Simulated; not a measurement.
The numbers below are computed, except where a source is named.
Species: Ce III. Configuration: [Xe] 4f2.

Level of theory: scalar-relativistic Kohn-Sham, RPBE, spin-unpolarised, spherical densities, finite nucleus; Fermi nuclear charge, rms radius 4.8771 fm (a radial shooting solver on a logarithmic mesh with Libxc functionals).

Energy parts (Ry):
total: -17719.6754
kinetic: 18779.4718
electron-nucleus: -42893.4093
Hartree: 6813.5130
exchange-correlation: -419.2509

Orbitals (lengths in bohr, moments of r in powers of bohr):
orbital  occ.  eigenvalue (Ry)      <r^4>      <r^2>
1s          2        -2960.155  1.775e-06  0.0008208
2s          2        -474.3428  0.0002929    0.01306
2p          6        -424.8569  0.0002145    0.01041
3s          2        -102.4168    0.01190    0.08866
3p          6        -86.67713    0.01243    0.08869
3d         10        -64.33536    0.01033    0.07575
4s          2        -21.05752     0.3080     0.4600
4p          6        -15.93369     0.4062     0.5207
4d         10         -8.56528     0.6959     0.6516
4f          2         -0.94797      13.12      2.055
5s          2         -3.67422      10.53      2.675
5p          6         -2.44050      20.16      3.632

The highest occupied level is 4f at -12.898 eV. For comparison, the ionisation energy in NIST's Atomic Spectra Database is 20.197 eV (semi-empirical). In exact Kohn-Sham theory the highest level is minus the ionisation energy, but local and semilocal functionals leave it too shallow, through self-interaction and a potential that decays too fast; potentials with the right tail come closer. Summed over all electrons, <r^2> = 43.37 bohr^2, which gives a Langevin (diamagnetic) susceptibility term of -34.4 x 10^-6 cm^3/mol. The density falls to 0.001 e/bohr^3 at r = 3.69 bohr. The electron density at the nucleus is 3.979e+05 e/bohr^3 (large components only).

Beside tabulated values, note that spin-unpolarised runs miss the spin-polarisation part of the exchange energy of open shells.

The run behind this took 0.12 s (wall time) on one thread (processor not recorded).
